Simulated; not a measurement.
A set of 12 reactions (group exchange), with CCSD(T)/CBS values in kJ/mol:

| reaction | ΔE |
| --- | --- |
| `CO[SiH2]S[SiH2]O` + `[SiH3][SiH2]S` → `O[SiH2][SiH]([SiH3])S` + `CO[SiH2]S` | 88.1 |
| `[CH3][Zn][F]` + `O/C=C(/O)[CH2][AlH2]` → `[CH3][Zn][CH2][AlH2]` + `O/C=C(\O)F` | 126.9 |
| `ClCCCCl` + `C#N` → `N#CCCl` + `CCCl` | 0.3 |
| `BSC=C` + `O[SiH2]F` → `B[SiH](O)F` + `C=CS` | 142.2 |
| `SC[NH][GeH3]` + `[SiH3]C=S` → `[SiH3][C](=S)[GeH3]` + `NCS` | 21.0 |
| `FC/C=C/[SiH3]` + SiH₄ → `[SiH3]/C=C/C[SiH3]` + H–F | -86.2 |
| `OBO` + `F[SiH2][AlH2]` → `OB[SiH](F)[AlH2]` + H₂O | 156.3 |
| `BC=C` + `CBI` → `BB(C)I` + `C=C` | 20.5 |
| `CO[SiH](N)O[SiH3]` + `C=CCF` → `CO[SiH](N)F` + `C=CCO[SiH3]` | -22.7 |
| `N=[CH][GeH2][CH2]Cl` + `CF` → `N=CCF` + `Cl[CH2][GeH3]` | -5.9 |
| `C[SiH2][SiH2]Cl` + `COC(C)(F)F` → `C[SiH2][SiH](C)Cl` + `COC(F)F` | -25.1 |
| `[AlH2][SiH2][SiH3]` + `O[SiH2]S` → `O[SiH](S)[SiH2][SiH3]` + `[AlH3]` | 15.9 |

Computed with an electronic-structure code on PBE0-D4/def2-TZVP structures; ΔE is electronic, products minus reactants. CCSD(T)/CBS adds triple-zeta CCSD(T) − MP2 to the extrapolated MP2 energy (def2 sets, frozen cores). This one scheme is used for every species. Double bonds are as drawn, so ΔE can hold a change between cis and trans. DFT in def2-TZVPP. B3LYP here is the variant with VWN-RPA as its local correlation; programs differ in this. def2 core potentials past Kr. For Ge, I outer-core shells are correlated without core-valence functions, which leaves a few kJ/mol of doubt a bond. Scalar relativity is left out up to krypton. Each species was taken in one conformer, which may not be the lowest. Close contacts that the SMILES don't draw, and that count in the energies: I···B 2.66 Å in `BB(C)I`.

**Question.** Give the mean, mean absolute and largest difference (level minus CCSD(T)/CBS, kJ/mol) for: r2SCAN-D4, PBE0-D4, ωB97M-V, B2PLYP, PBE, r2SCAN, B3LYP, HF/def2-TZVPP, MP2/def2-TZVPP, SCS-MP2/def2-TZVPP, HF/def2-QZVPP, SCS-MP2/def2-QZVPP, MP2/CBS(def2), CCSD/CBS(def2). (Best estimate.)

**Answer.** Computed: 
```tsv
level	mean	mean absolute	largest
r2SCAN-D4	0.4	4.9	12.8
PBE0-D4	-2.8	4.6	-10.7
ωB97M-V	1.2	4.2	12.4
B2PLYP	1.2	5.6	15.0
PBE	-3.9	7.6	-17.0
r2SCAN	0.4	5.3	14.9
B3LYP	-0.1	8.6	25.6
HF/def2-TZVPP	4.7	15.0	34.7
MP2/def2-TZVPP	1.6	4.5	10.0
SCS-MP2/def2-TZVPP	2.4	4.4	11.0
HF/def2-QZVPP	4.9	14.6	34.1
SCS-MP2/def2-QZVPP	2.1	3.2	9.4
MP2/CBS(def2)	0.9	5.3	-14.1
CCSD/CBS(def2)	0.1	2.1	-4.1
```

The largest T1 diagnostic in the set is 0.016, for `[CH3][Zn][F]` (customary mark 0.02).

CCSD(T)/CBS is a level of theory with its own doubt, and the functionals carry their triple-zeta basis error, so these figures describe this set and don't rank the functionals.

Wall times of runs on species here (2 to 15 atoms): PBE0-D4/def2-TZVPP single point (48 runs), 0.15 to 8.5 s each on 2 to 4 threads, plus one NVIDIA H100 GPU for 3 of the runs; wB97M-V/def2-TZVPP single point (48 runs), 0.55 to 27 s each on 2 to 4 threads, plus one NVIDIA H100 GPU for 3 of the runs; MP2/def2-QZVPP single point (34 runs), 3.1 to 46 s each on 2 to 4 threads, plus one NVIDIA H100 GPU for 3 of the runs; PBE0-D4/def2-TZVP vibrational analysis (38 runs), 0.8 s to 7.8 min each on 2 to 4 threads, plus one NVIDIA H100 GPU for 3 of the runs. They ran on various AMD EPYC, Arm Neoverse and Intel Xeon processors (where recorded). Some hosts and some GPUs were shared, and the program was a development build.
